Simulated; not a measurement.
Reactions of C₂H₉InSi (`[SiH3]C[CH2][InH2]`).

Isolated molecules relaxed with PBE0-D4/def2-TZVP; ΔE leaves out vibrations. CCSD(T)/CBS is the MP2 limit (def2-TZVPP, def2-QZVPP) plus CCSD(T) − MP2 in def2-TZVPP, frozen cores. This one scheme is used for every species. Functionals use def2-TZVPP. Elements past krypton have def2 core potentials. For I, In, Sn outer-core shells are correlated without core-valence functions, which leaves a few kJ/mol of doubt a bond. One conformer a species, not always the lowest.

| reaction | PBE0-D4 (kJ/mol) | HF/CBS(def2) (kJ/mol) |
| --- | --- | --- |
| `[SiH3]C[CH2][InH2]` + `[SH][SnH3]` → `[SiH3][S][SnH3]` + `C[CH2][InH2]` | -65 | -77 |
| `[SiH3]C[CH2][InH2]` + HI → `[InH2][I]` + `CC[SiH3]` | -185 | -225 |
| `[SiH3]C[CH2][InH2]` → `C[CH2][InH2]` + `[SiH2]` | 247 | 201 |
| `[SiH3]C[CH2][InH2]` + `OB(Cl)CF` → `FCB(Cl)O[SiH3]` + `C[CH2][InH2]` | -89 | -136 |

(1) Give the CCSD(T)/CBS values in the same order. (Best estimate.)

Largest T1 diagnostic: 0.014, for `[SiH2]`.

Answers

(1) The calculation gave: -61, -180, 240, -96 kJ/mol.

Wall-clock times of runs on species here (2 to 13 atoms): PBE0-D4/def2-TZVPP single point (10 runs), 0.25 to 7.5 s each; PBE0-D4/def2-TZVP vibrational analysis (9 runs), 0.9 s to 4.1 min each. They ran on 2 to 4 threads of Arm Neoverse V1 or Arm Neoverse V2 (where recorded). Some hosts were shared, so the times are rough. The program was a development build.
